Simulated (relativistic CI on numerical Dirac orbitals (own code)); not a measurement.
**Level scheme of Fl LXVII**

These numbers are calculated, not measured: Dirac-Coulomb-Breit CI, orbitals from a KLI potential per configuration, model QED (radiative potential, 1s self-energy scaled to tabulated hydrogen-like ionisation energies up to Z = 110 and extrapolated), unscaled Slater integrals (own radial code, finite nucleus).

Configuration list (outside the closed core [Ar] 3d10): 4s2.4p6.4d10.4f2, 4s2.4p6.4d9.4f3, 4s2.4p6.4d10.4f.5s, 4s2.4p5.4d10.4f3, 4s2.4p6.4d10.5s2, 4s2.4p6.4d10.4f.5p, 4s2.4p6.4d9.4f2.5s, 4s.4p6.4d10.4f3, 4s2.4p6.4d10.5s.5p, 4s2.4p6.4d10.4f.5d, 4s2.4p6.4d9.4f2.5p, 4s2.4p6.4d10.4f.5f, 4s2.4p6.4d10.4f.5g, 4s2.4p6.4d10.5p.5d, 4s2.4p5.4d10.4f2.5s, 4s2.4p6.4d10.4f.6s, 4s2.4p6.4d10.4f.6p, 4s2.4p6.4d10.4f.6d, 4s2.4p6.4d10.4f.6g, 4s.4p6.4d10.4f.5s2, 4s2.4p6.4d10.4f.7s, 4s2.4p6.4d10.5s.5d, 4s2.4p6.4d9.5s2.5d, 4s2.4p6.4d10.5p2, 4s2.4p6.4d9.5s.5p2, 4s2.4p6.4d10.5d2, 4s2.4p6.4d9.5s.5d2. Double excitations out of closed p, d and f shells are left out; levels of such configurations are missing from the list, as are those of other unlisted configurations, and high levels can miss mixing partners.

The lowest level is 4s2.4p6.4d10.4f2 3H_4, with 78 % of that term; Hund's rules for 4s2.4p6.4d10.4f2 give 3H with J = 4, in agreement.

```csv
No.,Configuration,Term,J,E (10³ cm⁻¹),%,Next component (%),Landé g
1,4s2.4p6.4d10.4f2,3H,4,0.0,78,20 1G,0.838
2,4s2.4p6.4d10.4f2,3F,2,56.6,63,31 1D,0.804
3,4s2.4p6.4d10.4f2,3P,0,204.2,67,33 1S,
4,4s2.4p6.4d10.4f2,3H,5,399.1,100,,1.022
5,4s2.4p6.4d10.4f2,1G,4,426.1,42,38 3F,1.046
6,4s2.4p6.4d10.4f2,3F,3,431.5,100,,1.072
7,4s2.4p6.4d10.4f2,1I,6,497.1,75,25 3H,1.030
8,4s2.4p6.4d10.4f2,3P,2,500.7,52,28 3F,1.159
9,4s2.4p6.4d10.4f2,3P,1,542.9,100,,1.490
10,4s2.4p6.4d10.4f2,3H,6,829.7,75,25 1I,1.114
11,4s2.4p6.4d10.4f2,3F,4,840.1,59,37 1G,1.131
12,4s2.4p6.4d10.4f2,1D,2,919.9,49,42 3P,1.169
13,4s2.4p6.4d10.4f2,1S,0,1065.4,67,33 3P,
14,4d9.4f3(2H°),3G°,4,3255.1,22,21 5H°,0.912
15,4d9.4f3(4I°),5H°,3,3271.4,35,25 3G°,0.757
16,4d9.4f3(4I°),5G°,2,3280.6,61,32 3F°,0.479
17,4d9.4f3(2H°),3H°,5,3285.3,23,21 3I°,0.932
18,4d9.4f3(4I°),3L°,7,3306.6,33,21 3K°,0.953
19,4d9.4f3(4I°),3K°,6,3307.9,25,22 3I°,0.944
20,4d9.4f3(2D°),3D°,2,3321.6,29,18 3P°,1.139
21,4d9.4f3(2D°),3P°,1,3344.3,27,20 5D°,1.250
22,4d9.4f3(2D°),3G°,4,3362.8,27,18 3F°,1.029
23,4d9.4f3(2D°),3F°,3,3384.3,26,23 3D°,1.094
24,4d9.4f3(2F°),3P°,0,3415.1,48,46 5D°,
25,4d9.4f3(2F°),3F°,3,3462.1,24,17 5G°,1.021
26,4d9.4f3(2F°),3H°,5,3467.7,25,18 3I°,1.005
27,4d9.4f3(2F°),3P°,1,3482.0,25,20 5D°,1.315
28,4d9.4f3(2F°),3D°,2,3494.5,23,15 3F°,1.081
29,4d9.4f3(2F°),3G°,4,3501.7,23,20 3H°,1.012
30,4d9.4f3(4I°),5H°,5,3632.7,39,16 5G°,1.073
```

Energies count from the lowest computed level; ° marks odd parity. Percentages are summed over parent terms; the parents shown are those of the largest component, closed shells are left out there.

The mean weight of the leading LS term, summed over parents, in these 30 levels is 48 %, and that of the leading jj configuration (from the same eigenvectors) 98 %, so jj coupling describes them better and the LS labels are nominal.

At this charge energies of transitions that change n are usually good to better than 1 %, and those within a shell (Δn = 0) to a few per cent.

LS names give the leading component of a level, which can be under half, so a name can repeat, a term be missing and a line seem to break the LS rules.

The run behind this needed 3.2 s of wall time on one thread of AMD EPYC 7R43 (Zen 3). The host was shared with other jobs.
